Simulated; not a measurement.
# Molecular dynamics, step by step

C$_{2}$H$_{4}$BrF, closed shell, PBE0-D4/6-31G. Settings (timestep in fs, temperature in K; T counts 18 degrees of freedom):

```yaml
hamiltonian: {xc: pbe0, dispersion: d4}
md: {n_steps: 80, timestep: 1.0, temperature: 1000, ensemble: nve, seed: 243, initial_velocities: maxwell_boltzmann}
```

Start, the saddle point found with PBE0-D4 in triple zeta (not stationary at another level):

| atom | x (Å) | y (Å) | z (Å) |
| --- | --- | --- | --- |
| Br1 | 0.1428 | -2.3244 | -0.6189 |
| C2 | -0.4486 | 0.3037 | -0.5620 |
| H3 | 0.0235 | 0.4343 | -1.5270 |
| H4 | -1.4851 | 0.0002 | -0.5287 |
| C5 | 0.2391 | 0.5300 | 0.6196 |
| F6 | 1.4646 | 1.0820 | 0.5560 |
| H7 | -0.2745 | 0.7153 | 1.5590 |
| H8 | 0.3384 | -0.7411 | 0.5019 |

```tsv
step	time (fs)	potential energy less the start (meV)	kinetic energy (meV)	T (K)
0	0.00	0.0	775.6	1000
5	5.00	62.4	721.5	930
10	10.00	-497.9	1277.1	1647
15	15.00	-1033.0	1803.6	2325
20	20.00	-907.4	1687.3	2176
25	25.00	-1681.8	2449.6	3158
30	30.00	-1970.0	2745.1	3540
35	35.00	-987.9	1770.2	2282
40	40.00	-326.4	1113.8	1436
45	45.00	-1619.2	2398.3	3092
50	50.00	-1775.6	2553.3	3292
55	55.00	-779.5	1564.8	2018
60	60.00	-695.9	1471.6	1897
65	65.00	-345.9	1127.4	1454
70	70.00	-696.9	1470.9	1897
75	75.00	-1219.0	2000.8	2580
80	80.00	-1544.1	2330.3	3005
```

Step 5, positions (Å) and forces (eV/Å):

```tsv
atom	x	y	z	Fx	Fy	Fz
Br1	0.134	-2.327	-0.620	-0.446	0.544	-0.640
C2	-0.424	0.276	-0.588	-1.177	-0.922	-1.453
H3	0.051	0.458	-1.553	0.027	0.202	0.362
H4	-1.475	0.008	-0.614	0.001	0.114	-0.007
C5	0.238	0.482	0.649	0.387	0.798	0.968
F6	1.477	1.144	0.557	-0.399	0.520	0.407
H7	-0.281	0.437	1.630	0.171	1.310	-0.656
H8	0.445	-0.540	0.551	1.436	-2.567	1.018
```

Step 40, positions (Å) and forces (eV/Å):

| atom | x | y | z | Fx | Fy | Fz |
| --- | --- | --- | --- | --- | --- | --- |
| Br1 | 0.035 | -2.264 | -0.671 | 1.097 | -7.537 | 0.447 |
| C2 | 0.172 | -0.538 | -0.395 | -2.977 | 6.549 | -1.212 |
| H3 | 0.537 | -0.168 | -1.326 | 1.192 | 1.068 | -0.341 |
| H4 | -0.880 | -0.387 | -0.569 | -0.726 | 1.446 | -0.118 |
| C5 | 0.436 | 0.382 | 0.757 | 1.206 | -1.552 | 3.673 |
| F6 | 1.309 | 1.466 | 0.540 | -0.075 | 2.327 | -2.083 |
| H7 | -0.529 | 0.752 | 1.326 | 2.003 | -0.791 | -1.256 |
| H8 | 1.225 | -0.028 | 1.419 | -1.720 | -1.509 | 0.891 |

Step 55, positions (Å) and forces (eV/Å):

```csv
atom,x,y,z,Fx,Fy,Fz
Br1,0.008,-2.341,-0.687,-0.189,1.969,0.300
C2,0.290,-0.139,-0.454,2.527,-2.440,1.389
H3,1.368,-0.142,-0.826,-1.911,0.182,-0.466
H4,-0.488,0.434,-1.016,0.764,-0.780,0.643
C5,0.575,0.284,1.060,-1.385,0.202,-3.858
F6,1.201,1.582,0.417,0.448,-1.324,2.578
H7,-0.300,0.660,1.468,-1.930,1.207,0.864
H8,0.893,-0.451,1.855,1.676,0.984,-1.451
```

Last step (80):

Br1  (-0.038, -2.384, -0.692)
C2  (0.566, -0.281, -0.499)
H3  (1.488, 0.000, -0.985)
H4  (-0.279, 0.131, -1.021)
C5  (0.774, 0.404, 0.908)
F6  (1.054, 1.784, 0.600)
H7  (-0.325, 0.348, 1.227)
H8  (1.302, -0.098, 1.596)
(Å)

The run took about 71 s on 4 CPU threads of an Arm Neoverse V1 (shared host).
